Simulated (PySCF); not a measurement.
Isomers of C8H9O (doublet state), one GFN2-xTB conformer each. Single-point energies are computed at B3LYP/pcH-1 (PySCF, gas phase, no added dispersion term), electronic only. GFN2-xTB treats the open shell by occupation alone, and not every SCF solution was tested for stability.

| SMILES | GFN2-xTB relative energy (kJ/mol) |
| --- | --- |
| C=C1C=C[CH][C@@H]1C(C)=O | 86.3 |
| C=CC1=C(CO)C[C]=C1 | 308.8 |
| C#CC#CC[C@H](O)[CH]C | 408.6 |
| [H]/[C]=C\C1=CC(=O)CCC1 | 220.2 |
| [CH2]c1ccc(CC=C)o1 | 87.2 |
| [CH]1C=CC=C2OCC[C@H]12 | 0.0 |
| O=C1C=C[C@@H]([C]2CC2)C1 | 208.4 |
| CC(=O)C1=[C]CC=CC1 | 201.1 |
| O=C1C=C[C@@H]([C@H]2[CH]C2)C1 | 223.2 |

Conformers: `[CH2:1]=[C:2]1[CH:3]=[CH:4][CH:5][C@@H:6]1[C:7]([CH3:8])=[O:9]` (doublet state) with C5–C6–C7–C8 -69°; `[CH2:1]=[CH:2][C:3]1=[C:4]([CH2:5][OH:6])[CH2:7][C:8]=[CH:9]1` (doublet state) with C1–C2–C3–C4 175°, C3–C4–C5–O6 -110°, C4–C5–O6–H 57°; `[CH:1]#[C:2][C:3]#[C:4][CH2:5][C@H:6]([OH:7])[CH:8][CH3:9]` (doublet state) with C4–C5–C6–O7 67°, C5–C6–O7–H -68°, C5–C6–C8–C9 -72°; `[H]/[C:1]=[CH:2]\[C:3]1=[CH:4][C:5](=[O:6])[CH2:7][CH2:8][CH2:9]1` (doublet state) with C1–C2–C3–C4 176°, C3–C4–C5–O6 -179°, C4–C5–C7–C8 -33°, C5–C7–C8–C9 58°, C7–C8–C9–C3 -53°; `[CH2:1][c:2]1[cH:3][cH:4][c:5]([CH2:6][CH:7]=[CH2:8])[o:9]1` (doublet state) with H–C1–C2–C3 0° and 180°, C4–C5–C6–C7 -82°, C5–C6–C7–C8 117°; `[CH:1]1[CH:2]=[CH:3][CH:4]=[C:5]2[O:6][CH2:7][CH2:8][C@H:9]12` (doublet state) with C9–C1–C2–C3 7°, C2–C3–C4–C5 -7°, C4–C5–O6–C7 -168°, C5–O6–C7–C8 16°; `[O:1]=[C:2]1[CH:3]=[CH:4][C@@H:5]([C:6]2[CH2:7][CH2:8]2)[CH2:9]1` (doublet state) with C4–C5–C6–C7 160°; `[CH3:1][C:2](=[O:3])[C:4]1=[C:5][CH2:6][CH:7]=[CH:8][CH2:9]1` (doublet state) with C1–C2–C4–C5 10°; `[O:1]=[C:2]1[CH:3]=[CH:4][C@@H:5]([C@H:6]2[CH:7][CH2:8]2)[CH2:9]1` (doublet state) with C4–C5–C6–C7 -157°.

What does B3LYP/pcH-1 give for the same structures?

```tsv
SMILES	B3LYP/pcH-1 E (Eh)	B3LYP/pcH-1 (kJ/mol)	GFN2-xTB (kJ/mol)	point group
[CH]1C=CC=C2OCC[C@H]12	-385.45399	0.0	0.0	C1
C=C1C=C[CH][C@@H]1C(C)=O	-385.45301	2.6	86.3	C1
[CH2]c1ccc(CC=C)o1	-385.43987	37.1	87.2	C1
CC(=O)C1=[C]CC=CC1	-385.41600	99.7	201.1	C1
[H]/[C]=C\C1=CC(=O)CCC1	-385.41168	111.1	220.2	C1
O=C1C=C[C@@H]([C]2CC2)C1	-385.39818	146.5	208.4	C1
O=C1C=C[C@@H]([C@H]2[CH]C2)C1	-385.39376	158.1	223.2	C1
C=CC1=C(CO)C[C]=C1	-385.36978	221.1	308.8	C1
C#CC#CC[C@H](O)[CH]C	-385.33487	312.7	408.6	C1
```

Both levels put the same isomer lowest; measured from each level's own lowest isomer, the values differ by up to 109.1 kJ/mol ([H]/[C]=C\C1=CC(=O)CCC1: 220.2 against 111.1). As drawn, the highest has an O–H bond, which the lowest lacks. Neighbours under 21 kJ/mol apart ([CH]1C=CC=C2OCC[C@H]12 and C=C1C=C[CH][C@@H]1C(C)=O; CC(=O)C1=[C]CC=CC1 and [H]/[C]=C\C1=CC(=O)CCC1; O=C1C=C[C@@H]([C]2CC2)C1 and O=C1C=C[C@@H]([C@H]2[CH]C2)C1) can change places with a better method, another conformer or zero-point energy.

As an exercise, what shares would exp(−E/RT) give at 1000 K from these electronic energies alone (no entropy, no degeneracies)?

RT = 8.314 kJ/mol: [CH]1C=CC=C2OCC[C@H]12 57.3 %, C=C1C=C[CH][C@@H]1C(C)=O 42.0 %, [CH2]c1ccc(CC=C)o1 0.7 %, CC(=O)C1=[C]CC=CC1 under 0.1 %, [H]/[C]=C\C1=CC(=O)CCC1 under 0.1 %, O=C1C=C[C@@H]([C]2CC2)C1 under 0.1 %, O=C1C=C[C@@H]([C@H]2[CH]C2)C1 under 0.1 %, C=CC1=C(CO)C[C]=C1 under 0.1 %, C#CC#CC[C@H](O)[CH]C under 0.1 %.

Time and hardware: 9 timed runs behind this (inputs of 18 atoms) took 1.7 to 3.1 min of wall time each (median 1.9 min), on one thread of various Arm Neoverse and Intel Xeon processors. The hosts were shared with other jobs, which can slow a run.
